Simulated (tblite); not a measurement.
Species: C5H15PSSi.
Cartesian coordinates in Å at the GFN2-xTB level; atoms count from 1:
```
atom  x, y, z in Å
C1    -2.1283   -0.3679   -1.3078
C2    -1.7820   -0.5769    0.1617
C3    -2.9588   -0.2139    1.0626
C4    -0.5521    0.2473    0.5390
P5     0.9352   -0.2612   -0.4195
S6     1.1965   -2.1658   -0.5887
C7     2.3121    0.6673    0.3305
Si8    3.8898    0.4820   -0.7329
H9    -3.0143   -0.9394   -1.5743
H10   -2.3197    0.6842   -1.5151
H11   -1.3041   -0.7080   -1.9365
H12   -1.5323   -1.6346    0.3085
H13   -3.2291    0.8329    0.9333
H14   -2.7110   -0.3800    2.1087
H15   -3.8240   -0.8244    0.8162
H16   -0.2989    0.0824    1.5940
H17   -0.7300    1.3161    0.3882
H18    0.7764    0.4358   -1.6256
H19    2.0174    1.7120    0.4399
H20    2.4707    0.2488    1.3273
H21    3.5719    0.9626   -2.0804
H22    4.8964    1.3394   -0.1058
H23    4.3136   -0.9116   -0.7541
```

Calculated harmonic vibrations of the isolated species, GFN2-xTB (tblite), most abundant isotopes, no scaling. The method is semi-empirical: single wavenumbers can be off by several per cent or more. Modes of hydrogen on phosphorus and silicon can be 10 to 20 % off. One conformer, not necessarily the lowest.

Harmonic wavenumbers (cm⁻¹): 44.7, 64.9, 77.3, 86.5, 115.2, 141.3, 195.3, 212.0, 238.3, 250.4, 265.2, 346.1, 395.3, 433.4, 502.4, 533.9, 655.7, 681.6, 703.3, 743.3, 758.0, 766.3, 774.1, 782.1, 812.6, 877.9, 884.5, 899.9, 951.3, 979.8, 986.5, 1014.3, 1047.4, 1109.1, 1132.4, 1178.3, 1204.7, 1218.9, 1321.4, 1329.1, 1401.2, 1405.7, 1415.6, 1422.3, 1486.7, 1496.7, 1501.4, 1505.8, 2193.1, 2254.4, 2275.7, 2334.9, 2903.7, 2925.9, 2933.4, 2947.5, 2956.6, 2994.1, 3014.4, 3023.5, 3032.9, 3039.2, 3044.4.

A = 2226, B = 572.3, C = 512.4 MHz; mass 166.040 u (most abundant isotopes); point group C1, symmetry number 1.

Task: Zero-point energy?

Result: ½Σν̃ = 40112 cm⁻¹ = 479.85 kJ/mol.

Task: Entropy at 350 K, 1 bar (ideal gas, RRHO, classical rotation)?

Result: Translation 175.95, rotation 129.93, vibration 197.62: S = 503.5 J/(mol K).

Task: And Cp and H(350 K) − H(0)?

Result: Cp = 226.91 J/(mol K), of which vibrations give 193.65 (their classical limit is 63 R = 523.8); H(350 K) − H(0) = 47.02 kJ/mol without the zero-point energy, 35.37 from vibrations.

Task: Which modes carry the vibrational entropy at 350 K?

Result: 44.7 cm⁻¹: 22.41; 64.9 cm⁻¹: 19.32; 77.3 cm⁻¹: 17.88; 86.5 cm⁻¹: 16.96; 115.2 cm⁻¹: 14.61; 141.3 cm⁻¹: 12.95 J/(mol K); the other 57 give 93.49 together.

Task: What must be added to the electronic energy to get the Gibbs energy at 350 K and 1 bar?

Result: ZPE + [H(350 K) − H(0)] − T·S = 479.85 + 47.02 − 176.23 = 350.64 kJ/mol.

Hindered rotation and anharmonicity are outside this model. Other conformers, if any are populated, would add a mixing term that is left out. The structure is chiral; the term R ln 2 for an equal mix with its mirror image is left out.

The GFN2-xTB harmonic vibrations run behind this (23 atoms in its input) took 1.2 s on one thread of Arm Neoverse V1. The host was shared with other jobs, which can slow a run.
